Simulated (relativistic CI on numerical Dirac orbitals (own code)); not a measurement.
## Crystal-field levels of Sg3+, 6d3

Calculated by Dirac-Coulomb-Breit CI, orbitals from a KLI potential per configuration, QED by a radiative potential, valence Slater integrals scaled by 0.8, one configuration in a parametric crystal field (own radial code).

Field parameters in Wybourne normalisation: Td as Oh with Dq negative (B⁴₀ = 21Dq, B⁴₄ = √(5/14) B⁴₀). The field is a parameter set, without covalency.

S is read from ⟨S²⟩ = S(S + 1).

Site symmetry Td; labels are those of the double group. Computed levels in cm⁻¹ above the lowest, in rising order:

```csv
Δ (size of 10Dq),Lowest,No. 2,No. 3,No. 4,No. 5,No. 6,No. 7,No. 8
3500,Γ8,6068 Γ7,7434 Γ8,10943 Γ8,11321 Γ7,11773 Γ6,12099 Γ8,12685 Γ6
6250,Γ8,5954 Γ7,8206 Γ8,10710 Γ8,11995 Γ6,12175 Γ7,12345 Γ8,13327 Γ6
9050,Γ8,6194 Γ7,8907 Γ8,10626 Γ8,12205 Γ6,13072 Γ8,13461 Γ7,14561 Γ6
11850,Γ8,6830 Γ7,9559 Γ8,10747 Γ8,12771 Γ6,14436 Γ8,15014 Γ7,15930 Γ6
14600,Γ8,7865 Γ7,10257 Γ8,11411 Γ8,13739 Γ6,16208 Γ8,16740 Γ7,17409 Γ6
17400,Γ8,9319 Γ7,11219 Γ8,12690 Γ8,15132 Γ6,18281 Γ8,18694 Γ7,19133 Γ6
```

Ground-state S against |10Dq| in cm⁻¹: 3500: 1.31, 6250: 1.28, 9050: 1.23, 11850: 1.14, 14600: 1.04, 17400: 0.93.

No abrupt spin change occurs in this range.
